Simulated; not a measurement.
A set of 12 reactions (ligand exchange), with CCSD(T)/CBS values in kJ/mol:

| reaction | ΔE |
| --- | --- |
| `OCO[SiH3]` + `NCBCl` → `[SiH3]NCBCl` + `OCO` | 37.7 |
| `C[O][Ga]([F])[F]` + HI → `[F][Ga]([F])[I]` + CH₃OH | -77.7 |
| `CC[SiH2]N` + `[SH][GeH3]` → `N[SiH2][S][GeH3]` + `CC` | -83.2 |
| `[SiH3][O][Cd][Cl]` + `FCS` → `FCS[SiH3]` + `[OH][Cd][Cl]` | 52.3 |
| `CC(Cl)B(F)F` + H–F → `FB(F)F` + `CCCl` | -137.6 |
| `BC(F)CC` + `N#CO` → `BOC#N` + `CCCF` | -136.5 |
| `[SiH3]B1C[SiH]1[SiH3]` + HCl → `[SiH3]Cl` + `[SiH3]B1C[SiH2]1` | -79.2 |
| `CO[B]([AlH2])[SiH3]` + `NC#C[SiH3]` → `[AlH2][NH]C#C[SiH3]` + `COB[SiH3]` | -151.3 |
| `F[SiH2][CH2][SnH2][F]` + H–F → `[F][SnH2][F]` + `C[SiH2]F` | -54.7 |
| `O[SiH2][O][GeH3]` + `OPO` → `O[P](O)[GeH3]` + `O[SiH2]O` | 32.4 |
| `C[SiH2]S[SiH](C)Cl` + `[NH2][ZnH]` → `C[SiH2][NH][ZnH]` + `C[SiH](S)Cl` | 4.7 |
| `OB[O][SnH3]` + `O[SiH2][SiH3]` → `OBO[SiH2][SiH3]` + `[OH][SnH3]` | 13.0 |

Program: an electronic-structure code. Geometries: PBE0-D4/def2-TZVP. ΔE: electronic, gas phase. CCSD(T)/CBS is the MP2 limit (def2-TZVPP, def2-QZVPP) plus CCSD(T) − MP2 in def2-TZVPP, frozen cores. This one scheme is used for every species. Functionals use def2-TZVPP. B3LYP here is the variant with VWN-RPA as its local correlation; programs differ in this. Elements past krypton have def2 core potentials. For Cd, Ga, Ge, I, Sn outer-core shells are correlated without core-valence functions, which leaves a few kJ/mol of doubt a bond. Scalar relativity is left out up to krypton. Each species was taken in one conformer, which may not be the lowest.

Give the mean, mean absolute and largest difference (level minus CCSD(T)/CBS, kJ/mol) for: PBE-D4, PBE0-D4, B3LYP-D4, ωB97X-V, ωB97M-V, PBE, r2SCAN, MP2/def2-TZVPP, SCS-MP2/def2-TZVPP, CCSD/def2-TZVPP, CCSD(T)/def2-TZVPP, HF/def2-QZVPP, SCS-MP2/def2-QZVPP, MP2/CBS(def2). (Estimate.)

The calculation gave: 
```csv
level,mean,mean absolute,largest
PBE-D4,0.3,9.6,-21.2
PBE0-D4,0.0,6.5,15.3
B3LYP-D4,-1.7,3.0,-15.3
ωB97X-V,-0.4,3.5,-15.3
ωB97M-V,-1.1,2.9,-10.0
PBE,-1.3,8.6,-20.4
r2SCAN,-2.4,4.6,-18.8
MP2/def2-TZVPP,-0.2,3.9,-11.1
SCS-MP2/def2-TZVPP,-0.6,6.5,14.8
CCSD/def2-TZVPP,0.7,4.7,10.5
CCSD(T)/def2-TZVPP,1.4,3.4,8.3
HF/def2-QZVPP,-6.1,18.6,-34.0
SCS-MP2/def2-QZVPP,-1.5,5.7,12.8
MP2/CBS(def2),-1.6,3.8,-10.2
```

The largest T1 diagnostic in the set is 0.016, for `[NH2][ZnH]` (customary mark 0.02).

CCSD(T)/CBS is a level of theory with its own doubt, and the functionals carry their triple-zeta basis error, so these figures describe this set and don't rank the functionals.

Wall-clock times of runs on species here (2 to 15 atoms): PBE-D4/def2-TZVPP single point (47 runs), 0.2 to 10 s each on 2 to 4 threads, plus one NVIDIA H100 GPU for one of the runs; B97M-V/def2-TZVPP single point (39 runs), 0.45 to 20 s each on 2 to 4 threads; CCSD(T)/def2-QZVPP single point (10 runs), 0.75 s to 4.8 min each on 2 to 4 threads, plus one NVIDIA H100 GPU for 2 of the runs; PBE0-D4/def2-TZVP vibrational analysis (39 runs), 1.2 s to 6.4 min each on 2 to 4 threads. They ran on various AMD EPYC, Arm Neoverse and Intel Xeon processors (where recorded). Some hosts and some GPUs were shared with other jobs. The program was a development build.
